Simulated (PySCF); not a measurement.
Al(OH)2 (AlH₂O₂), SMILES [OH][Al+][OH], charge +1. Heavy atoms are numbered as in [Al+:1]([OH:2])[OH:4]. Hydrogens are named by the atom that carries them.

Geometry: B3LYP-D3(BJ)/def2-TZVP. The spin state was assumed, not searched. The isomer is the one that the SMILES or the coordinates give; other isomers of the formula were not compared. One conformer was computed; it need not be the lowest.

Calculation: r2SCAN/def2-TZVPD (PySCF).

Mulliken values depend strongly on the basis, most of all with diffuse functions as here. ESP charges are fitted to the potential on shells at 1.4 to 2.0 van der Waals radii. Atomic charges (e), one atom of each kind:

| atom | Mulliken | meta-Löwdin | IAO | ESP fit |
|---|---|---|---|---|
| Al1 | 0.85 | 1.62 | 1.71 | 1.57 |
| O2 (OH) | -0.31 | -0.73 | -0.80 | -0.80 |
| H on O2 | 0.38 | 0.42 | 0.44 | 0.51 |
